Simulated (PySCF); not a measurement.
# Ions at one geometry of Pb(CO3)

PySCF 2.14.0, RKS PBE0, Pb def2-SVP with ECP60, O def2-SVP, C def2-SVP; non-relativistic Hamiltonian with scalar-relativistic core potentials where named; density fitting; no spin-orbit coupling; singlets restricted, open shells unrestricted. The geometry is relaxed for charge 0, singlet, vacuum:

```xyz
5

Pb    0.0000    0.0000   -0.4000
O     1.1142    0.0000    1.4497
O    -1.1142    0.0000    1.4497
C     0.0000    0.0000    2.2149
O     0.0000    0.0000    3.4094
```

Energies count from the relaxed state; an electron taken off or put on is at rest in vacuum. Charges and spins are Mulliken's.

| state | energy (eV) | spin squared | charge on Pb1 (e) | spin on Pb1 (e) | dipole about the centre of mass (D) |
| --- | --- | --- | --- | --- | --- |
| charge 0, singlet, vacuum | 0.00 | 0.00 | 0.86 | 0.00 | 8.40 |
| charge -1, doublet, vacuum | -1.44 | 0.75 | 0.10 | 0.98 | 7.89 |

Task: What does the state charge +1, doublet, vacuum give?

Result: energy (eV) 9.47, spin squared 0.76, charge on Pb1 (e) 1.25, spin on Pb1 (e) 0.01, dipole about the centre of mass (D) 1.80.

With an electron taken off (doublet) the charges change, summed by element, by Pb +0.39 e, O +0.49 e, C +0.12 e. The vertical ionisation energy is 9.47 eV, against −ε(HOMO) = 7.28 eV of the relaxed state. The level lies 2.2 eV too high, as is usual for semilocal functionals and global hybrids, which keep a self-interaction error.

With an electron put on (doublet) the charges change, summed by element, by Pb -0.77 e, O -0.20 e, C -0.04 e. The vertical electron affinity is 1.44 eV, against −ε(LUMO) = 3.34 eV of the relaxed state. The basis has no diffuse functions, which an added electron needs. The added electron's level lies above zero.

Open shells may have lower solutions than those found.

Timing: 4 timed runs behind this (inputs of 5 atoms) needed 1.5 to 11 s of wall time each, on 2 threads of Arm Neoverse V2. The hosts were shared with other jobs.
